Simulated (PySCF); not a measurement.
## Dipole moment and polarisability of Cu(THT)Me

Compound: Cu(THT)Me, C5H11CuS (singlet state).
Structure used (PBE0-D3(BJ)/def2-SVP), in Å, numbered top down from 1:
```xyz
18
C5H11CuS angstrom
Cu    -0.2855    1.3314   -1.3877
S     -0.2806    1.3184    0.8735
C      1.2930    0.3991    1.1748
C      0.8923   -0.9962    1.6407
C     -0.4139   -1.3520    0.9413
C     -1.3354   -0.1616    1.1408
H      1.8811    0.9528    1.9193
H      1.8529    0.3764    0.2299
H      1.6918   -1.7214    1.4251
H      0.7367   -0.9945    2.7321
H     -0.2385   -1.4986   -0.1378
H     -0.8624   -2.2749    1.3410
H     -2.1695   -0.1218    0.4275
H     -1.7386   -0.1166    2.1640
C     -0.2716    1.2326   -3.2966
H     -1.2957    1.2379   -3.7103
H      0.2236    0.3148   -3.6606
H      0.2639    2.0911   -3.7393
```

Level: CAM-B3LYP/def2-SVPD (PySCF), static field, nuclei fixed, core orbitals frozen in the response. The polarisability tensor in these axes (au):

```
x    96.58  -0.26   3.17
y    -0.26  99.41 -10.21
z     3.17 -10.21 118.42
```

Problem. Diagonalise the tensor; give its mean and Δα, where Δα² is half the sum of the squared differences of the eigenvalues.

Solution. Principal values 94.39, 96.81 and 123.21 au; mean 104.80 au = 15.53 Å³ = 17.28 × 10⁻⁴⁰ C²·m²/J; Δα = 27.68 au (26 % of the mean).

Problem. What is the dipole moment, and where does it point?

Solution. (0.56, -2.55, 5.66) D, 6.23 D in size, pointing from the negative to the positive side. Measured along this direction, the outermost atoms are H18 at the negative end and H10 at the positive end.

Problem. Rayleigh depolarisation ratio (linearly polarised light, static tensor)?

Solution. ρ = 3Δα²/(45ᾱ² + 4Δα²) = 2299.3/(494271 + 3065.7) = 0.00462.

Problem. Refractivity n − 1 of an ideal gas of it at 298.15 K and 1 atm, from the electronic α?

Solution. N = p/kT = 2.4615 × 10¹⁹ cm⁻³, so n − 1 = 2π × N × 15.53 × 10⁻²⁴ cm³ = 2402 × 10⁻⁶ at long wavelengths.

Problem. Traceless (Buckingham) quadrupole moment about the centre of nuclear charge: eigenvalues?

Solution. -12.67, 3.83, 8.85 D·Å. The values depend on the origin, since the dipole doesn't vanish. The electronic extent ⟨r²⟩ about the same centre is 1462 bohr², a root-mean-square distance of 2.18 Å for the 86 electrons.

Problem. What molar refraction does this α imply?

Solution. Lorentz–Lorenz: R = (4π/3)N_A α = 2.5225 cm³/(mol·Å³) × 15.53 Å³ = 39.2 cm³/mol, in the limit of long wavelengths.

Geometry: PBE0-D3(BJ)/def2-SVP; no solvent, vibrations or thermal averaging.

These values come from a run that also computed excited states. The run took 95 s of wall time (with the writing of density and orbital grids) on one thread of an Intel Xeon 6975P-C (shared host), and the process peaked at 1.5 GiB of memory.
